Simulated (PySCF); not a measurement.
Level of theory: TPSSh-D3(BJ)/def2-TZVP // r2SCAN-D4/def2-SVP in PySCF. Gas-phase values, no solvent. 

Reference species: [Hf(CH3)4] (neutral, multiplicity 1).

```yaml
HOMO: -6.69 eV
HOMO–LUMO gap: 5.83 eV
LUMO: -0.86 eV
```

Changed species: [Hf(Br)4] (4 of 4 CH3 replaced by Br; the reference has 0 of 4 CH3 replaced by Br).

Task: What does the change do to the HOMO, HOMO–LUMO gap and LUMO?

Result: the HOMO drops by 1.58 eV, to -8.27 eV; the HOMO–LUMO gap falls by 0.39 eV, to 5.44 eV; the LUMO drops by 1.97 eV, to -2.83 eV.
